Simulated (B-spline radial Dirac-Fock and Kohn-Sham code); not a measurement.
Magnetic form factor of the 5f shell of Fm⁵⁺

System: fermium as Fm⁵⁺ in the configuration [Rn] 5f9.

Calculated with a B-spline atomic structure program, using relativistic Hartree-Fock (Dirac-Fock) wave functions, averaged over the configuration. ⟨j_K⟩ is the integral of the 5f radial density with the spherical Bessel function j_K(4πsr), s = sin θ/λ.

Hund's rules give S = 5/2, L = 5, J = 15/2 for 5f9, so g = 1.333, and the dipole approximation is F = ⟨j0⟩ + C₂⟨j2⟩ with C₂ = (2 − g)/g = 0.500.

```
s (Å⁻¹)     ⟨j0⟩     ⟨j2⟩    ⟨j4⟩    ⟨j6⟩  F (dipole)
      0   1.0000   0.0000  0.0000  0.0000      1.0000
   0.04   0.9866   0.0053  0.0000  0.0000      0.9893
   0.05   0.9792   0.0083  0.0000  0.0000      0.9833
   0.07   0.9596   0.0160  0.0001  0.0000      0.9676
   0.08   0.9476   0.0207  0.0002  0.0000      0.9579
    0.1   0.9194   0.0316  0.0004  0.0000      0.9352
   0.13   0.8678   0.0512  0.0012  0.0000      0.8934
   0.16   0.8069   0.0735  0.0027  0.0001      0.8437
    0.2   0.7158   0.1053  0.0059  0.0002      0.7684
   0.26   0.5691   0.1514  0.0143  0.0009      0.6448
   0.32   0.4255   0.1888  0.0269  0.0026      0.5199
    0.4   0.2595   0.2177  0.0483  0.0071      0.3684
   0.51   0.0985   0.2175  0.0790  0.0178      0.2073
   0.64   0.0028   0.1767  0.1053  0.0349      0.0912
    0.8  -0.0244   0.1078  0.1138  0.0554      0.0295
      1  -0.0041   0.0392  0.0953  0.0699      0.0155
   1.26   0.0244  -0.0003  0.0546  0.0671      0.0242
   1.57   0.0293  -0.0027  0.0171  0.0461      0.0279
```

Radial moments of the shell: ⟨r²⟩ = 1.143, ⟨r⁴⟩ = 2.317, ⟨r⁶⟩ = 7.763 in powers of bohr.
